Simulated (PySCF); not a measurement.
Ga(Me)3(NH3) (C3H12GaN), SMILES N.[CH3][Ga]([CH3])[CH3] (of its parts, which are bonded in the computed structure), neutral, multiplicity 1. Atoms are numbered in the order given.

```xyz
17

Ga     0.0000     0.0000     0.2179
C     -1.7192     0.9926     0.5029
H     -1.6921     2.0082     0.0717
H     -1.9213     1.1092     1.5814
H     -2.5852     0.4613     0.0717
C      1.7192     0.9926     0.5029
H      1.6921     2.0082     0.0717
H      2.5852     0.4613     0.0717
H      1.9213     1.1092     1.5814
C      0.0000    -1.9852     0.5029
H      0.0000    -2.2185     1.5814
H      0.8931    -2.4695     0.0717
H     -0.8931    -2.4695     0.0717
N      0.0000     0.0000    -1.9874
H      0.8248    -0.4762    -2.3568
H      0.0000     0.9524    -2.3568
H     -0.8248    -0.4762    -2.3568
```
Charge 0, spin multiplicity 1.

Geometry: B3LYP-D3(BJ)/def2-SVP. The isomer is the one that the SMILES or the coordinates give; other isomers of the formula were not compared.

All values below come from PySCF with TDA-M06-2X/def2-SVPD.

Vertical excitations; the highest root listed may be one member of a degenerate set. Isolated molecule, no solvent. State labels are in the subgroup Cs.

Computed excitation energies, oscillator strengths and character:
```csv
state,symmetry,energy (eV),λ (nm),f,main pairs
S1,A',5.73,216,0.029,HOMO→LUMO (degenerate set)
S2,A",5.73,216,0.029,HOMO−1→LUMO (degenerate set)
S3,A',6.73,184,0.053,HOMO→LUMO+1 (degenerate set)
S4,A",6.73,184,0.053,HOMO−1→LUMO+1 (degenerate set)
S5,A',7.12,174,0.018,"HOMO−1→LUMO+2 34 %, HOMO→LUMO+3 34 %, HOMO−2→LUMO 23 %"
S6,A",7.13,174,0.000,"HOMO→LUMO+2 47 %, HOMO−1→LUMO+3 46 %"
T1,A',5.64,220,0,HOMO→LUMO (degenerate set)
T2,A",5.64,220,0,HOMO−1→LUMO (degenerate set)
```
Triplets are in the Tamm–Dancoff approximation.
